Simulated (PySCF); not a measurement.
## Diatomics of At with the second period

CCSD(T) with double-zeta basis sets in PySCF, for the lowest determinant that a PBE0 search found; no spin–orbit coupling. De refers to high-spin ground-configuration atoms.

```json
{"M": "Li", "basis": "cc-pVDZ/cc-pVDZ-PP", "reference, frozen orbitals": "RHF, 4", "state (unpaired electrons)": "singlet (closed shell)", "Re (Å)": "2.525", "ωe (cm⁻¹)": "464", "De (eV)": "3.27"}
{"M": "Be", "basis": "cc-pVDZ/cc-pVDZ-PP", "reference, frozen orbitals": "UHF, 4", "state (unpaired electrons)": "doublet (σ ↑)", "Re (Å)": "2.288", "ωe (cm⁻¹)": "579", "De (eV)": "2.01"}
{"M": "B", "basis": "def2-SVP", "reference, frozen orbitals": "RHF, 5", "state (unpaired electrons)": "singlet (closed shell)", "Re (Å)": "2.243", "ωe (cm⁻¹)": "538", "De (eV)": "3.13"}
{"M": "C", "basis": "def2-SVP", "reference, frozen orbitals": "UHF, 5", "state (unpaired electrons)": "doublet (π ↑)", "Re (Å)": "2.181", "ωe (cm⁻¹)": "554", "De (eV)": "2.10"}
{"M": "N", "basis": "def2-SVP", "reference, frozen orbitals": "ROHF, 5", "state (unpaired electrons)": "triplet (π ↑↑)", "Re (Å)": "2.185", "ωe (cm⁻¹)": "458", "De (eV)": "0.94"}
{"M": "O", "basis": "def2-SVP", "reference, frozen orbitals": "ROHF, 5", "state (unpaired electrons)": "doublet (π ↑)", "Re (Å)": "2.086", "ωe (cm⁻¹)": "522", "De (eV)": "1.38"}
{"M": "F", "basis": "def2-SVP", "reference, frozen orbitals": "RHF, 5", "state (unpaired electrons)": "singlet (closed shell)", "Re (Å)": "2.058", "ωe (cm⁻¹)": "557", "De (eV)": "2.18"}
```

The shortest bond is that of AtF (2.058 Å), the longest that of LiAt (2.525 Å).

The rows differ in basis set, which adds steps of its own.

The state changes along the series, so neighbouring rows are not always alike in their bonding.

Correlated steps freeze the inner cores (4 to 5 orbitals); shallow outer-core shells are correlated. UHF and ROHF references stand side by side, which adds small steps between rows. Correlated levels converge slowly with the basis: in double zeta they bind strong bonds too weakly, by up to about 1 eV, and carry superposition errors of some tenths. These are scalar-relativistic numbers at best; spin–orbit coupling would shift them, the dissociation energy most. Where the molecule has an RHF reference, its open-shell atoms are computed with UHF. States were picked by a PBE0 search and need not be the measured ground states.
